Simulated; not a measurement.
`Cl[SiH2]C[SiH2]Cl` + `BN[SiH2][SiH3]` → `[SiH3][SiH2]N[SiH2]Cl` + `BC[SiH2]Cl`  (redistribution)

Computed with an electronic-structure code on PBE0-D4/def2-TZVP structures; ΔE is electronic, products minus reactants. CBS: MP2 limit from def2 TZ/QZ plus the TZ coupled-cluster correction, frozen cores. Functionals use def2-TZVPP. B3LYP here is the variant with VWN-RPA as its local correlation; programs differ in this. HSE06 is defined as in plane-wave codes. One conformer a species, not always the lowest.

| level | ΔE (kcal/mol) |
| --- | --- |
| r2SCAN-D4 | 14.2 |
| HSE06-D4 | 14.6 |
| revPBE | 16.4 |
| r2SCAN | 14.4 |
| B3LYP | 15.7 |
| LC-ωPBE | 14.8 |
| SCS-MP2/def2-QZVPP | 13.9 |
| CCSD/CBS(def2) | 13.8 |

What does CCSD(T)/CBS give? (Best estimate.)

The calculation gave: +14.0 kcal/mol. The listed levels differ from it by 0.2, 0.6, 2.4, 0.4, 1.7, 0.8, -0.1, -0.2 kcal/mol.

Largest T1 diagnostic among the species: 0.013.

The D4 term adds −1.5 kcal/mol with B3LYP and −0.8 kcal/mol with PBE0; it sums over pairs of atoms, weighted by their polarisabilities, and B3LYP, whose exchange is more repulsive, gets the larger term. Leaving LDA and LC-ωPBE aside and taking each functional with its dispersion term where it has one, the values, not all of them listed here, spread over 1.9 kcal/mol, from BHLYP-D4 to PBE-D4.

CCSD(T)/CBS has its own doubt, a few kJ/mol and more with outer-core shells, so smaller differences from it don't rank the levels.

Wall times of runs on species here (10 to 13 atoms): LC-wPBE/def2-TZVPP single point (3 runs), 2.4 to 10 s each on 2 to 4 threads; PBE0-D4/def2-TZVP vibrational analysis (4 runs), 90 s to 6.3 min each on 2 to 4 threads, plus one NVIDIA H100 GPU for one of the runs. They ran on Arm Neoverse V1 or Arm Neoverse V2 (where recorded). Some hosts and some GPUs were shared, so the times are rough. The program was a development build.
